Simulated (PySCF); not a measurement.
Labels have come off several samples. The candidates:

A. SMILES C=CC/N=C\C(=C)[SiH3]
B. `O=C(F)CCF`
C. `[Si@@H](C#C)(/C=C\C)NC`

Spectrum 1. $^{13}$C{$^{1}$H} NMR (computed): δ 169.2 (C, dd, J = 420.2, 17.9 Hz), 81.3 (CH2, dd, J = 225.3, 5.3 Hz), 36.0 (CH2, dd, J = 48.8, 22.2 Hz).

Spectrum 2. $^{13}$C{$^{1}$H} NMR (computed): δ 169.3 (CH), 153.3 (C), 146.9 (CH), 137.9 (CH2), 121.3 (CH2), 62.1 (CH2).

Spectrum 3. $^{13}$C{$^{1}$H} NMR (computed): δ 158.7 (CH), 129.7 (CH), 99.7 (CH), 91.9 (C), 31.6 (CH3), 24.2 (CH3).

- J: B3LYP/pcJ-1 (spin–dipole term left out of most H,H and C,H couplings)
- GIAO PBE0/pcSseg-1 shieldings
- geometry from GFN2-xTB
- code: PySCF 2.14.0 with density-fitted response routines
- isolated molecule, fast rotation and ring inversion assumed for equivalent nuclei, non-relativistic, a single conformation

References, each an isolated molecule treated in the same way: $^{13}$C (σ = 186.93 ppm) vs TMS. One-bond C–F couplings are unscaled and too large by tens of Hz. Shifts are as computed. Against solution values, carbons near 30 ppm lie about +3 ppm off and those near 130 ppm about +5 ppm. Of 1211 compounds with measured shifts, 218 miss one by over three times the rms of a fit or turn the order of signals round; such compounds aren't used in these exercises.

Which spectrum belongs to which compound?

Results:

1–B, 2–A, 3–C.

- Spectrum 1 (B): 3 $^{13}$C signals; δC 81.3 is an sp3 CH2 bonded to F; δC 36.0 is an sp3 CH2 α to a carbonyl.
- Spectrum 2 (A): 6 $^{13}$C signals; δC 153.3 is a fully substituted alkene carbon; δC 146.9 is an alkene CH.
- Spectrum 3 (C): 6 $^{13}$C signals; δC 158.7 is an alkene CH; δC 129.7 is an alkene CH.

Wall time of the runs: B3LYP/pcJ-1 indirect spin-spin coupling (10 atoms), 17 s; PBE0/pcSseg-1 NMR shielding (3 runs, 10 to 19 atoms), 6.9 to 84 s each. They ran on one thread of Arm Neoverse V2 or Intel Xeon at 2.5 GHz. The times give a sense of scale, and aren't a controlled comparison. The hosts were shared with other jobs.
